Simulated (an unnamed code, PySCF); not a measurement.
Gas-phase reaction R1 → 4 P1, each structure at its B3LYP-D3(BJ)/def2-TZVP stationary point, reached from a drawn start (curvature not checked).
P1: H2O (SMILES O), charge 0, multiplicity 1.
R1, H8O4 (SMILES O.O.O.O) (charge 0, multiplicity 1):
```xyz
12

O      1.921    -0.057     0.013
H      1.348     0.746    -0.018
H      2.490     0.048     0.782
O      0.057     1.921    -0.013
H     -0.746     1.348     0.018
H     -0.048     2.490    -0.782
O     -1.921     0.057     0.013
H     -1.348    -0.746    -0.018
H     -2.490    -0.048     0.782
O     -0.057    -1.921    -0.013
H      0.746    -1.348     0.018
H      0.048    -2.490    -0.782
```

P less R. No zero-point or thermal terms. One arrangement of each flexible species, with no search for the lowest. No counterpoise correction.

Frozen-core correlation throughout.

Programs: unnamed code (Gaussian basis) for Hartree–Fock, density functionals and correlated methods; PySCF for M06-2X and the D3/D4 terms. All values are computed, each at the level named.

```
level                     reaction energy (kcal/mol)
------------------------  --------------------------
HF/aug-cc-pVQZ                                 16.59
SVWN5/def2-TZVPPD                              46.31
BLYP-D4/def2-TZVPPD                            28.44
B97M-V/def2-TZVPPD                             26.86
B3LYP-D3(BJ)/def2-TZVPPD                       29.14
PBE0-D4/def2-TZVPPD                            29.76
M06-2X/def2-TZVPPD                             28.34
CAM-B3LYP/def2-TZVPPD                          29.29
SCS-MP2/aug-cc-pVTZ                                ?
```

**Question.** What belongs in the gaps?

**Answer.** 
- SCS-MP2/aug-cc-pVTZ, reaction energy (kcal/mol): 25.70

The unnamed code is a first-principles code.
